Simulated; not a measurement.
Values are calculated unless marked as measured or tabulated.
The table gives one normalised radial function P(r) = r R(r) of Ra23+ in [Kr] 4d10 4f14 5s2 5p3 (r in bohr). Code: a radial shooting solver on a logarithmic mesh with Libxc functionals. Model: scalar-relativistic Kohn-Sham, PBE, spin-unpolarised, spherical densities, point nucleus.

r,P
0.0007413,0.0030
0.0008425,0.0037
0.0009653,0.0046
0.001097,0.0057
0.001257,0.0071
0.001429,0.0087
0.001637,0.0108
0.00186,0.0133
0.002131,0.0165
0.002422,0.0202
0.002775,0.0251
0.003154,0.0307
0.003613,0.0380
0.004107,0.0464
0.004705,0.0572
0.005348,0.0694
0.006127,0.0849
0.006963,0.1023
0.007978,0.1241
0.009067,0.1479
0.01031,0.1752
0.01181,0.2078
0.01342,0.2417
0.01537,0.2803
0.01747,0.3178
0.02002,0.3567
0.02275,0.3895
0.02607,0.4162
0.02963,0.4289
0.03394,0.4232
0.03858,0.3938
0.0442,0.3315
0.05023,0.2401
0.05755,0.1083
0.06541,-0.0433
0.07494,-0.2204
0.08517,-0.3825
0.09758,-0.5215
0.1109,-0.5911
0.1271,-0.5705
0.1444,-0.4453
0.1641,-0.2199
0.188,0.0995
0.2137,0.4213
0.2448,0.7067
0.2783,0.8468
0.3188,0.7980
0.3624,0.5498
0.4151,0.1081
0.4718,-0.3948
0.5406,-0.9056
0.6144,-1.2598
0.7039,-1.4248
0.8,-1.3663
0.9166,-1.1259
1.042,-0.8180
1.193,-0.5008
1.356,-0.2703
1.554,-0.1169
1.766,-0.0438
2.024,-0.0123
2.3,-0.0029

Which n and l does it have? It may be an empty orbital.

Answer. n = 5, l = 1: the number of nodes gives n - l - 1 = 3, the rise at small r (about r^(l+1), flatter next to the nucleus through relativity) gives l, and the extent must fit the shell. The curve is that of 5p. 5p: eigenvalue -640.80 eV, 3 radial nodes at r = 0.0632, 0.181, 0.427 bohr, <r> = 0.741 bohr, 90 % of the charge inside 1.04 bohr.

Timing: the calculation behind this took 0.15 s on one thread (processor not recorded).
